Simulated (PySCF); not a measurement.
# Solvent effects on NMR parameters

Bonds (- single, = double, # triple, : aromatic): O1-C2, C2:C3, C3:C4, C4:C5, C5:C6, C6:C7, C7:C8, C8:C9, C9:C10, C10:C11, C11:C2, C10:C5. C3 carries H12; C4 carries H13; C6 carries H14; C7 carries H15; C8 carries H16; C9 carries H17; C11 carries H18. Formal charges: O1 -1.

Total charge -1.

GIAO PBE0/pcSseg-1 in PySCF 2.14.0 with density-fitted response routines on one PBE0-D3(BJ)/def2-SVP conformer, non-relativistic, equivalent nuclei averaged. Solvents enter as an IEF-PCM continuum (methanol with ε = 32.6, dimethylsulfoxide with ε = 46.8) around the gas-phase geometry. Shifts are referred to TMS computed in the same medium.

Gas phase, δ in ppm: C2 176.6, C10 143.3, C3 136.5, C6 130.9, C4 130.9, C8 125.4, C9 125.3, C5 123.7, C11 111.4, C7 110.2, H13 6.94, H14 6.77, H17 6.61, H16 6.40. Dipole moment 6.21 D.

Task: How does each δ change in the continuum?

Result: 
```tsv
atoms	environment	Δδ, methanol	Δδ, dimethylsulfoxide
C2	substituted aromatic carbon	+0.7	+0.7
C10	ring-fusion aromatic carbon	+0.1	+0.1
C3	aromatic CH	-2.3	-2.3
C6	aromatic CH	+2.9	+2.9
C4	aromatic CH	+4.3	+4.4
C8	aromatic CH	+5.6	+5.8
C9	aromatic CH	+1.8	+1.8
C5	ring-fusion aromatic carbon	+0.9	+0.9
C11	aromatic CH	-2.0	-2.0
C7	aromatic CH	+8.2	+8.4
H13	hydrogen on an aromatic CH	+0.68	+0.69
H14	hydrogen on an aromatic CH	+0.71	+0.73
H17	hydrogen on an aromatic CH	+0.57	+0.58
H16	hydrogen on an aromatic CH	+0.82	+0.84
```

Changes are relative to the gas phase. The dipole moment becomes 9.51 D in methanol, 9.56 D in dimethylsulfoxide.

Task: Which of the listed nuclei move most (in ppm), and what does the model miss? (N and O are left out, as their reference compounds move with the solvent too.)

Result: C7 (aromatic CH, +8.4 ppm) in dimethylsulfoxide. A continuum only polarises the solute; specific hydrogen bonds, the anisotropy of aromatic solvents and changes of geometry or conformer are outside it, as are counter-ions.

Run times: 3 timed runs behind this (PBE0/pcSseg-1 NMR shielding; inputs of 18 atoms) took 23 s to 2.1 min of wall time each, on 1 to 2 threads of AMD EPYC 7R43 (where recorded). Some hosts were shared with other jobs, which can slow a run.
